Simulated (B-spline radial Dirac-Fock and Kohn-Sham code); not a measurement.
# Cm⁵⁺: non-radiative channels of the M1 vacancy

System: the Cm⁵⁺ ion, [Rn] 5f5.

Input of the calculation (task.json; shells as n, l, electrons):

```json
{"items": [{
  "Z": 96,
  "q": 5,
  "cfg": [[1, 0, 2], [2, 0, 2], [2, 1, 6], [3, 0, 2], [3, 1, 6], [3, 2, 10], [4, 0, 2], [4, 1, 6], [4, 2, 10], [4, 3, 14], [5, 0, 2], [5, 1, 6], [5, 2, 10], [5, 3, 5], [6, 0, 2], [6, 1, 6]],
  "A": 247,
  "rrms": 5.8153,
  "do": ["binding", "quiet", "decay"],
  "holes": ["K", "L1", "L2", "L3", "M1", "M2", "M3", "M4", "M5", "N1", "N2", "N3", "N4", "N5", "N6", "N7"]
}]}
```

Launch: `python xray_run.py task.json out`

These are calculated numbers from an atomic code on a B-spline grid; the model is a relativistic independent-particle model: LDA orbitals of the hole state, radiative multipoles to third order, Auger rates from the Coulomb interaction with a continuum orbital, Dirac-Fock energies. Kinetic energies are configuration averages from the vacuum level; the two-hole energies are estimated from single-hole states.

```
transition  kinetic energy (eV)  width (meV)  share (%)
   M1-M2O3                57.27          402        2.1
   M1-M3N3                162.1          723        3.7
   M1-M2O4                173.0          231        1.2
   M1-M2O5                184.6          297        1.5
   M1-M4N1                296.7          543        2.8
   M1-M3N4                448.7          177        0.9
   M1-M3N5                504.0          519        2.7
   M1-M5N1                511.9          734        3.8
   M1-M4N3                779.7          211        1.1
   M1-M3N6                884.2         4290       22.0
   M1-M3N7                899.8         5140       26.3
   M1-M5N3                995.2          253        1.3
   M1-M3O1               1005.9          236        1.2
   M1-M4N4               1069.2          186        0.9
   M1-M3O2               1081.8          246        1.3
   M1-M4N5               1122.2          220        1.1
   M1-M3O3               1157.6          173        0.9
   M1-M5N4               1282.4          255        1.3
   M1-M5N5               1338.7          338        1.7
   M1-M4N6               1506.1          208        1.1
   M1-M4N7               1518.5          199        1.0
   M1-M5N6               1718.7          254        1.3
   M1-M5N7               1735.2          372        1.9
   M1-N1N5               3667.7          208        1.1
```

Coster-Kronig rates are the weakest part of this model and often come out 1.5 to 2.5 times too large. The listed channels hold 84 % of the non-radiative rate. Summed by principal shells, of 19.5 eV in all: MMN 75.5 %, MMO 13.4 %, MNN 6.6 %, MMP 2.1 %, MNO 1.9 %, MNP 0.2 %.
